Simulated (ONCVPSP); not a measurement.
## Fr, ONCV: configuration errors across variants

ONCVPSP 4.0.1 input, shortened (lines: element, Z, core and valence counts, functional; n l f; lmax; l rc ep ncon nbas qcut; lloc lpopt rc5 dvloc0; l nproj debl; icmod fcfact rcfact), PBE, scalar-relativistic:

```
  Fr 87.00   13    3        4      upf
    1    0    2.00
    2    0    2.00
    2    1    6.00
    3    0    2.00
    3    1    6.00
    3    2   10.00
    4    0    2.00
    4    1    6.00
    4    2   10.00
    4    3   14.00
    5    0    2.00
    5    1    6.00
    5    2   10.00
    6    0    2.00
    6    1    6.00
    7    0    1.00
    2
    0    3.45    0.00    3    7    4.00
    1    2.65    0.00    4    7    6.20
    2    3.60    0.44    4    8    2.90
    4    3    1.95    0.00
    0    2    2.00
    1    2    2.40
    2    2    2.20
    0    0.00    0.00
```

In the d channel the program set the typed energies aside and used 0.050, 2.250 Ha.

All-electron excitation energies from the reference (eV): (1) 6s2 6p6 7s0 4.035; (2) 6s2 6p6 7s0.5 1.534; (3) 6s2 6p6 7s0 7p1 1.607; (4) 6s1 6p6 7s1 33.307.

Errors AE − PS in meV (a dash: test not solved or not reliable):

```tsv
change	(1)	(2)	(3)	(4)	bound ghosts	GHOST(+) flags above zero
base	-0.1	-0.1	+0.4	-294	none	s
s: rc 2.42	+0.3	0.0	+0.8	-75	none	s
s: rc 2.8	+0.1	0.0	+0.7	-154	none	s
s: rc 3.12	0.0	-0.1	+0.5	-228	none	none
s: rc 3.6	-0.1	-0.1	+0.4	-316	none	s
s: rc 4.14	-0.3	-0.1	+0.2	-389	none	s
s: rc 4.6	-0.5	-0.1	+0.1	-419	none	none
s: rc 4.96	-0.5	-0.1	+0.1	-408	none	none
```

(1) Give the same row for: s: rc 3.78.

Results:

(1) -0.2, -0.1, +0.3, -340; bound ghosts: none; GHOST(+) flags above zero: s.

Run times: 9 timed runs behind this took 3.7 to 4.7 s of wall time each (median 4 s), on one thread (processor not recorded).
